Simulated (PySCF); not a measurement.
Here is a job for PySCF.
```python
from pyscf import gto, scf, dft, solvent

mol = gto.Mole()
mol.atom = '''
    C    -1.359882   -0.363376    0.114289
    C     0.005696    0.309391    0.050320
    O     0.964506   -0.515820    0.834118
    O     0.470258    0.806303   -1.050592
    H    -2.105788    0.304557   -0.319344
    H    -1.409417   -1.324324   -0.433386
    H    -1.622982   -0.565534    1.155525
    H     1.785196   -0.414657    0.341345
'''
mol.basis = 'def2-svp'
mol.charge = -1
mol.spin = 1
mol.verbose = 3
mol.build()

mf = dft.UKS(mol)
mf.xc = 'pbe0'
mf = mf.PCM()
mf.with_solvent.method = 'SS(V)PE'
mf.with_solvent.eps = 7.4257
mf.kernel()
```

Task: What does this run give for the Mulliken (on the basis functions themselves) charges in atom order, nuclear repulsion energy, <S^2>?

Result: 
- Mulliken (on the basis functions themselves) charges in atom order: C1 -0.03, C2 -0.06, O3 -0.41, O4 -0.58, H5 0.01, H6 -0.04, H7 0.00, H8 0.12
- nuclear repulsion energy: 116.2738 Eh
- <S^2>: 0.753

These values belong to the state on which the SCF converged, which isn't shown to be the lowest.

Task: Roughly what does it cost on one core?

Result: around 12 core-seconds (rough).
